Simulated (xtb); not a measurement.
B(Cl)(Me)(NMe2) (C3H9BClN), SMILES B(N(C)C)(Cl)C. All values are semi-empirical tight-binding results from xtb (GFN2-xTB unless named), good for trends rather than for accurate numbers. Geometry: GFN2-xTB. Other conformers were not sampled.

Optimised geometry:

Bond lengths (Å): B1–Cl2 1.751, B1–C3 1.591, B1–N7 1.387, C3–H4 1.089, C3–H5 1.089, C3–H6 1.087, N7–C8 1.449, N7–C9 1.448, C8–H10 1.094, C8–H11 1.094, C8–H12 1.086, C9–H13 1.094, C9–H14 1.094, C9–H15 1.085. Angles (°): Cl2–B1–C3 118.0, Cl2–B1–N7 118.5, C3–B1–N7 123.5, B1–C3–H4 111.7, B1–C3–H5 111.7, B1–C3–H6 111.8, H4–C3–H5 107.0, H4–C3–H6 107.1, H5–C3–H6 107.2, B1–N7–C8 125.1, B1–N7–C9 123.7, C8–N7–C9 111.2, N7–C8–H10 110.1, N7–C8–H11 110.1, N7–C8–H12 110.1, H10–C8–H11 108.4, H10–C8–H12 109.0, H11–C8–H12 109.0, N7–C9–H13 110.1, N7–C9–H14 110.1, N7–C9–H15 110.6, H13–C9–H14 108.2, H13–C9–H15 108.9, H14–C9–H15 108.9.
Charge 0, spin multiplicity 1.

Question: Estimate the properties. (An estimate is asked for; the answer gives what the named calculation found.)

Answer: 
```yaml
point_group_as_xtb_finds_it: Cs
orbital_gap: 5.46 eV
dipole_moment: 3.60 D
zero_point_energy: 77.3 kcal/mol
G − E(el) at 298.15 K (modified RRHO): 56.7 kcal/mol
static polarisability (D4 model): 72.4 bohr³
solvation energy, GFN2-xTB/ALPB(water): -3.0 kcal/mol
solvation energy, GFN2-xTB/ALPB(benzene): -6.4 kcal/mol
```

Question: Give the atomic charges and the Wiberg bond orders between heavy atoms. (Estimate from the structure and the level; the computed values follow.)

Answer: charges (e) B1 0.33, Cl2 -0.32, C3 -0.19, H4 0.04, H5 0.04, H6 0.04, N7 -0.15, C8 -0.05, C9 -0.05, H10 0.04, H11 0.04, H12 0.07, H13 0.05, H14 0.05, H15 0.06. Bond orders B1–Cl2 0.96, B1–C3 1.01, B1–N7 1.38, N7–C8 1.01, N7–C9 1.01.
